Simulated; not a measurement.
C3H12AlN, charge -1, doublet, at the geometry of the source list (a state made from the parent by changing its charge; the spin is typed, not shown lowest) (a gas-phase anion, which may not be bound at this level); the program with SVWN5/6-31G.

The program was given this input:
Input:
```yaml
crystal:
  periodic: [false, false, false]
  atoms:
    - {symbol: Al, position_ang: [0.87210000, 1.23990000, 1.14560000]}
    - {symbol: H, position_ang: [2.36350000, 0.83150000, 0.83910000]}
    - {symbol: H, position_ang: [0.32700000, 2.57300000, 0.50450000]}
    - {symbol: H, position_ang: [0.24680000, 0.77190000, 2.51490000]}
    - {symbol: C, position_ang: [0.35650000, 0.16600000, -1.45370000]}
    - {symbol: N, position_ang: [-0.06940000, -0.09870000, -0.09120000]}
    - {symbol: C, position_ang: [-1.50260000, 0.08930000, 0.04470000]}
    - {symbol: C, position_ang: [0.31380000, -1.43870000, 0.31570000]}
    - {symbol: H, position_ang: [-0.09210000, -0.53580000, -2.16570000]}
    - {symbol: H, position_ang: [1.44360000, 0.09180000, -1.50390000]}
    - {symbol: H, position_ang: [0.07560000, 1.18450000, -1.72100000]}
    - {symbol: H, position_ang: [-1.78720000, -0.09380000, 1.08060000]}
    - {symbol: H, position_ang: [-2.06690000, -0.58110000, -0.61330000]}
    - {symbol: H, position_ang: [-1.74650000, 1.12520000, -0.19400000]}
    - {symbol: H, position_ang: [-0.17850000, -2.20660000, -0.29150000]}
    - {symbol: H, position_ang: [1.39500000, -1.54080000, 0.22450000]}
    - {symbol: H, position_ang: [0.04920000, -1.57780000, 1.36460000]}
basis:
  gaussian:
    orbitals: 6-31G
    point_charges:
      - {charge: 0.5, position_ang: [2.0674, 3.0690, 4.2594]}
hamiltonian:
  xc: {name: SVWN5}
total_charge: -1
magnetization: {spin_polarized: true, initial_magnetization: 1}
```

It wrote (shortened):

```
Functional definition: SVWN5
1035 factors; integrals over basis functions are off by at most 1.6e-4 eV
mean field evaluation 1: about -11314.4007 eV, gradient 2.6e1 eV
mean field evaluation 2: about -11313.8972 eV, gradient 3.0e1 eV
mean field evaluation 4: about -11318.9999 eV, gradient 1.0e0 eV
mean field evaluation 8: about -11318.9937 eV, gradient 5.7e-2 eV
mean field evaluation 16: about -11316.6191 eV, gradient 6.2e0 eV
mean field -11318.99371217 eV, -415.9653466327 hartree, gradient 3.8e-5 eV, S^2 0.750414; 1 other end points of the search recorded, 0 dependent functions left out
reference -11318.99375628 eV, -415.9653482537 hartree; 26, 25 occupied and 47, 48 virtual orbitals, 1035 factors
Total energy: -11318.99375628 eV, -415.9653482537 hartree
```
